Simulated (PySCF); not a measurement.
MP2, SCS-MP2 and SOS-MP2 from spin components

System: silicon monosulfide (SSi), singlet, at a GFN2-xTB geometry. Level: MP2/aug-cc-pVDZ in PySCF. Sums are taken with unrounded values, so a last digit can differ.

PySCF was given this input:
```python
from pyscf import gto, scf, mp

mol = gto.Mole()
mol.atom = '''
    Si   -0.00000000   -0.00000000   -1.06660351
    S     0.00000000    0.00000000    0.93327807
'''
mol.basis = 'aug-cc-pvdz'
mol.verbose = 4
mol.build()

mf = scf.RHF(mol)
mf.kernel()

pt = mp.MP2(mf)
pt.kernel()
print('E(MP2) = %.10f' % pt.e_tot)
```

It gave an SCF energy of -686.481990 Eh, a same-spin correlation energy of -0.059772 Eh and an opposite-spin one of -0.172642 Eh.

Problem. Work out the MP2, SCS-MP2 (6/5 and 1/3) and SOS-MP2 (1.3 and 0) correlation and total energies.

Solution. MP2: -0.172642 + (-0.059772) = -0.232414 Eh, total -686.714404 Eh, as the program printed. SCS-MP2: 1.2 × (-0.172642) + (-0.059772)/3 = -0.227095 Eh, total -686.709085 Eh. SOS-MP2: 1.3 × (-0.172642) = -0.224435 Eh, total -686.706425 Eh. Opposite spins carry 74 % of the MP2 correlation; same-spin pairs are already kept apart by exchange.
